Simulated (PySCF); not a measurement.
KAt and its ions

PBE0; K def2-SVP, At def2-SVP with ECP60; scalar-relativistic core potentials (PySCF 2.14). Neutral (UKS): singlet (closed shell), Re = 3.157 Å, ωe = 168 cm⁻¹, De = 3.13 eV, HOMO -5.10 eV, LUMO -1.58 eV.

KAt⁺ (UKS): doublet (π ↑), Re = 3.706 Å, ωe = 73.4 cm⁻¹. The energies at the minima are -862.24819 hartree for KAt and -861.98375 for KAt⁺.

(1) Work out the adiabatic ionisation energy, without and with harmonic zero-point energies (1 hartree = 27.2114 eV, 1 eV = 8065.5 cm⁻¹), and the change of the bond length.

These are scalar-relativistic numbers at best; spin–orbit coupling would shift them, the dissociation energy most. States were picked by a PBE0 search and need not be the measured ground states.

## Answers

(1) At PBE0: 0.26444 hartree = 7.196 eV between the minima; the zero-point term (73.4 − 168.0)/2 cm⁻¹ = -0.006 eV makes it 7.190 eV. Re changes by +54.9 pm against the neutral. Minus the HOMO energy is 5.10 eV, -2.10 eV from the value between the minima; self-interaction puts the Kohn–Sham level too high, less so with exact exchange. The electron leaves a π orbital, and the ion is left as a loose complex of an ion and an atom.
